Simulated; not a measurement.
The numbers below are computed, except where a source is named.
Hg2+, configuration [Kr] 4d10 4f14 5s2 5p5.75 5d10 6p0.25 (fractional occupations, a model configuration). Level of theory: Dirac Kohn-Sham, BLYP, spin-unpolarised, spherical densities, point nucleus; open shells fill j = l - 1/2 first (a radial shooting solver on a logarithmic mesh with Libxc functionals).

Normalised radial functions P(r) = r R(r) (large component), r in bohr:

| r | 5d5/2 | 6p1/2 |
|---|---|---|
| 0.003394 | 0.0002 | 0.0119 |
| 0.003951 | 0.0003 | 0.0143 |
| 0.0046 | 0.0004 | 0.0171 |
| 0.005398 | 0.0007 | 0.0207 |
| 0.006284 | 0.0010 | 0.0248 |
| 0.007315 | 0.0015 | 0.0297 |
| 0.008516 | 0.0023 | 0.0354 |
| 0.009914 | 0.0035 | 0.0421 |
| 0.01163 | 0.0054 | 0.0501 |
| 0.01354 | 0.0080 | 0.0585 |
| 0.01577 | 0.0119 | 0.0676 |
| 0.01836 | 0.0174 | 0.0767 |
| 0.02137 | 0.0251 | 0.0853 |
| 0.02508 | 0.0366 | 0.0927 |
| 0.02919 | 0.0515 | 0.0965 |
| 0.03399 | 0.0713 | 0.0957 |
| 0.03957 | 0.0967 | 0.0882 |
| 0.04606 | 0.1281 | 0.0723 |
| 0.05405 | 0.1671 | 0.0454 |
| 0.06293 | 0.2079 | 0.0104 |
| 0.07326 | 0.2485 | -0.0315 |
| 0.08528 | 0.2826 | -0.0751 |
| 0.09928 | 0.3016 | -0.1125 |
| 0.1156 | 0.2952 | -0.1342 |
| 0.1356 | 0.2503 | -0.1294 |
| 0.1579 | 0.1651 | -0.0926 |
| 0.1838 | 0.0399 | -0.0261 |
| 0.214 | -0.1123 | 0.0582 |
| 0.2491 | -0.2669 | 0.1389 |
| 0.2924 | -0.3951 | 0.1912 |
| 0.3403 | -0.4482 | 0.1869 |
| 0.3962 | -0.4085 | 0.1212 |
| 0.4613 | -0.2702 | 0.0054 |
| 0.537 | -0.0496 | -0.1313 |
| 0.6302 | 0.2327 | -0.2543 |
| 0.7336 | 0.5005 | -0.3127 |
| 0.854 | 0.7227 | -0.2905 |
| 0.9942 | 0.8665 | -0.1853 |
| 1.157 | 0.9185 | -0.0156 |
| 1.358 | 0.8816 | 0.1972 |
| 1.581 | 0.7811 | 0.3939 |
| 1.841 | 0.6431 | 0.5528 |
| 2.143 | 0.4927 | 0.6512 |
| 2.495 | 0.3498 | 0.6786 |
| 2.904 | 0.2286 | 0.6369 |
| 3.408 | 0.1318 | 0.5341 |
| 3.968 | 0.0696 | 0.4045 |
| 4.619 | 0.0321 | 0.2715 |
| 5.377 | 0.0127 | 0.1595 |
| 6.26 | 0.0042 | 0.0808 |
| 7.346 | 0.0010 | 0.0330 |
| 8.552 | 0.0002 | 0.0115 |
| 9.956 | 0.0000 | 0.0032 |

5d5/2: eigenvalue -29.090 eV, 2 radial nodes at r = 0.192, 0.553 bohr, <r> = 1.45 bohr, 90 % of the charge inside 2.23 bohr. 6p1/2: eigenvalue -16.769 eV, 4 radial nodes at r = 0.0655, 0.193, 0.464, 1.17 bohr, <r> = 2.83 bohr, 90 % of the charge inside 4.14 bohr.

The calculation behind this took 0.21 s (wall time) on one thread of Arm Neoverse V2. The host was shared with other jobs, which can slow a run.
